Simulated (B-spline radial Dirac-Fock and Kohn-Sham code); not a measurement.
**Po⁶⁴⁺: scattering cross sections and density moments**

System: Po⁶⁴⁺, [Ar] 3d2.

Level of theory: Dirac-Fock orbitals of the configuration average with a finite nucleus; an atomic code on a B-spline grid.

| Item | Value |
| --- | --- |
| Sum of ⟨r⟩ | 2.066 bohr |
| Sum of ⟨r²⟩ | 0.3163 bohr² |
| Sum of ⟨1/r⟩ | 489.90 per bohr |
| Langevin diamagnetic susceptibility | -0.251 × 10⁻⁶ cm³/mol |
| Lamb shielding (α²/3)Σ⟨1/r⟩ | 8696 ppm |

Coherent scattering is the Thomson cross section weighted by f₀², without anomalous dispersion; incoherent scattering is Klein-Nishina weighted by S. The Lamb formula is the non-relativistic shielding expression. Electron correlation is left out. A dash stands where the photon energy is too low for the approximation behind that column; near and below the binding energies the other columns are rough too.

```
hν (keV)  coherent (b)  incoherent (b)  incoherent per electron (b)
       1         265.9               –                            –
      10         247.2               –                            –
      20         202.9               –                            –
      50         92.40           4.297                        0.215
     100         38.30           5.987                        0.299
     200         12.77           6.390                        0.319
     500         2.570           5.323                        0.266
    1000        0.6927           4.080                        0.204
```

Incoherent scattering overtakes coherent scattering between 200 and 500 keV.

Values without a named source are computed, but for edge energies of neutral atoms, which are taken from tables.
